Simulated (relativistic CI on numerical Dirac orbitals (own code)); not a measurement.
**Hs38+: q coefficients and field-shift factors**

These numbers are calculated, not measured: Dirac-Coulomb-Breit CI, separate exchange-only KLI orbitals for each configuration, derivatives by finite differences, unscaled Slater integrals, QED left out (own radial code, finite nucleus).

Configuration list (outside the closed core [Kr] 4d10 4f14 5s2): 5p6 5d2, 5p6 5d 5f, 5p5 5d3, 5p6 5f2, 5p6 5d 6s, 5p6 5f 6s, 5p6 5d 6p. Double excitations out of closed p, d and f shells are left out; levels of such configurations are missing from the list, as are those of other unlisted configurations, and high levels can miss mixing partners.

With x = (α/α₀)² − 1 an excitation energy changes as ω = ω₀ + qx; K = 2q/ω₀ is the relative enhancement. Terms are leading LS components, so labels can repeat. The field-shift factor is F = δν/δ⟨r²⟩ for the transition from the lowest level.

Lowest level 5p6 5d2 3F_2.

| Level | ω₀ (cm⁻¹) | q (cm⁻¹) | K | F (GHz/fm²) |
| --- | --- | --- | --- | --- |
| 5p6 5d2 3P_0 | 55543 | 4127 | 0.149 | 4.24 |
| 5p6 5d2 3F_3 | 254878 | 269100 | 2.11 | 75.8 |
| 5p6 5d2 3P_2 | 279747 | 268500 | 1.92 | 78.5 |
| 5p6 5d2 3P_1 | 288765 | 269700 | 1.87 | 78.4 |
| 5p6 5d2 1G_4 | 292093 | 270600 | 1.85 | 78.9 |
| 5p6 5d2 3F_4 | 530773 | 537200 | 2.02 | 154 |
| 5p6 5d2 1D_2 | 549388 | 538600 | 1.96 | 157 |
| 5p6 5d2 1S_0 | 605332 | 535900 | 1.77 | 159 |
| 5p5 5d3 3D°_2 | 1224496 | 89230 | 0.146 | 173 |
| 5p5 5d3 5D°_1 | 1239850 | 98310 | 0.159 | 176 |
| 5p5 5d3 5D°_0 | 1246620 | 88500 | 0.142 | 175 |
| 5p5 5d3 3F°_3 | 1259070 | 87870 | 0.14 | 175 |
| 5p5 5d3 5F°_3 | 1449838 | 353900 | 0.488 | 248 |

At this charge energies of transitions that change n are usually good to better than 1 %, and those within a shell (Δn = 0) to a few per cent. Terms inside the open d or f shell come out 10 to 20 % too wide with unscaled integrals.
